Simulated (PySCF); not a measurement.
Precursor series Ti F-CH3. All species are isolated molecules in the gas phase. One relaxed conformer stands for each flexible species; it need not be the lowest.

All values below come from PBE-D3(BJ)/def2-TZVP // BP86-D3(BJ)/def2-SVP in PySCF. All candidates: neutral, multiplicity 1. 

- LUMO = -3.37 eV
- HOMO–LUMO gap = 3.48 eV
- HOMO = -6.85 eV

Identify which member has these values.
A. [Ti(F)2(CH3)2]
B. [Ti(F)(CH3)3]
C. [Ti(F)4]
D. [Ti(CH3)4]

A, [Ti(F)2(CH3)2]. The others give [Ti(F)(CH3)3]: -2.99 eV, 3.48 eV, -6.47 eV; [Ti(CH3)4]: -2.67 eV, 3.48 eV, -6.14 eV; [Ti(F)4]: -4.10 eV, 6.33 eV, -10.43 eV
